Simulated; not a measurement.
Species: Md21+. Configuration: [Hg]. Method: non-relativistic Kohn-Sham, PBE, spin-polarised, spherical densities, point nucleus; relativity is left out, which matters for an element this heavy; computed with a radial shooting solver on a logarithmic mesh with Libxc functionals.

Unscreened Slater integrals over Kohn-Sham orbitals (cm^-1). They are taken over the spin-up orbitals.

integral    value
F0(6s,6s)  176830
F0(6s,5d)  207510
G2(6s,5d)   23761
F0(6s,5p)  209660
G1(6s,5p)   19514
F0(6s,5s)  210620
G0(6s,5s)   13870
F0(5d,5d)  291350
F2(5d,5d)  155340
F4(5d,5d)  107310
F0(5d,5p)  298390
F2(5d,5p)  159730
G1(5d,5p)  202830
G3(5d,5p)  129760
F0(5d,5s)  301600
G2(5d,5s)  158430
F0(5p,5p)  306190
F2(5p,5p)  165700
F0(5p,5s)  309710
G1(5p,5s)  215280
F0(5s,5s)  313410

Run time: the calculation behind this needed 0.25 s of wall time on one thread (processor not recorded).
